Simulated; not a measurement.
`[F][Zn][CH]1CO1` + H₂S → `SC1CO1` + `[F][ZnH]`  (substitution at a C–Zn bond)

Computed with an electronic-structure code on PBE0-D4/def2-TZVP structures; ΔE is electronic, products minus reactants. CCSD(T)/CBS is the MP2 limit (def2-TZVPP, def2-QZVPP) plus CCSD(T) − MP2 in def2-TZVPP, frozen cores. This one scheme is used for every species. DFT in def2-TZVPP. Scalar relativity is left out up to krypton. Each species was taken in one conformer, which may not be the lowest.

| level | ΔE (kJ/mol) |
| --- | --- |
| PBE-D4 | 10.2 |
| r2SCAN0-D4 | 8.8 |
| ωB97M-V | 9.5 |
| MP2/CBS(def2) | 16.5 |

(1) What does CCSD(T)/CBS give? (Estimate.)

Largest T1 diagnostic among the species: 0.018.

Answers

(1) The program gave: +15.1 kJ/mol. The listed levels differ from it by -4.9, -6.3, -5.6, 1.4 kJ/mol.

Leaving LDA and LC-ωPBE aside and taking each functional with its dispersion term where it has one, the values, not all of them listed here, spread over 10.1 kJ/mol, from B97M-V to B2PLYP. LDA lies −5.6 kJ/mol from PBE without D4. In def2-TZVPP, CCSD(T) changes the Hartree–Fock value by +8.6 kJ/mol (the triples alone add −0.5 kJ/mol) and MP2 by +10.0 kJ/mol. From BLYP to BHLYP (50 % exact exchange), in def2-TZVPP and without D4, ΔE moves by −5.1 kJ/mol.

Wall times of runs on species here (3 to 8 atoms): PBE-D4/def2-TZVPP single point (4 runs), 0.2 to 2.4 s each; PBE0-D4/def2-TZVP vibrational analysis (4 runs), 2.9 to 99 s each. They ran on 2 to 4 threads of various AMD EPYC and Arm Neoverse processors (where recorded). Some hosts were shared with other jobs. The program was a development build.
